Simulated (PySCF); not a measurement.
Delta-SCF ions had no search for a lower state. Excitations are Tamm–Dancoff values on a coarser integration grid. The basis has no diffuse functions, so Rydberg states are missing or too high.

Z-matrix (Å, degrees):
```
C
B 1 1.6968
H 2 1.1963 1 120.26
B 1 1.7017 2 114.62 3 -144.72
H 4 1.1966 1 120.39 2 144.94
B 1 1.7072 2 114.52 3 145.23
H 6 1.1961 1 120.26 2 -144.90
B 1 1.7168 2 62.72 3 109.27
H 8 1.1950 1 119.87 2 -108.72
B 1 1.7201 2 62.63 3 -108.98
H 10 1.1951 1 119.96 2 108.32
B 8 1.7554 9 126.24 1 -141.12
H 12 1.1950 8 126.26 9 -8.54
C 12 1.7174 13 119.85 8 141.11
B 14 1.6965 12 62.71 13 -108.69
H 15 1.1963 14 120.26 12 109.27
B 14 1.7024 15 114.62 16 -144.74
H 17 1.1965 14 120.38 15 144.93
B 14 1.7064 15 114.53 16 145.20
H 19 1.1961 14 120.27 15 -144.89
B 14 1.7199 15 62.65 16 -109.00
H 21 1.1951 14 119.96 15 108.33
S 14 1.7958 15 115.32 16 0.32
H 23 1.3496 14 95.60 15 -175.77
S 1 1.7958 2 115.33 3 0.44
H 25 1.3496 1 95.58 2 -173.27
```
Charge 0, spin multiplicity 1.

**Question.** Estimate the vertical ionisation energy (Delta-SCF), HOMO, S1–T1 gap (TDA), LUMO and S1 excitation (TDA) that CAM-B3LYP-D3(BJ)/def2-SVP // PBE0-D3(BJ)/def2-SVP (PySCF) returns for this input.

**Answer.** 
* **vertical ionisation energy (Delta-SCF)**: 9.48 eV
* **HOMO**: -8.70 eV
* **S1–T1 gap (TDA)**: 0.54 eV
* **LUMO**: 0.56 eV
* **S1 excitation (TDA)**: 5.58 eV
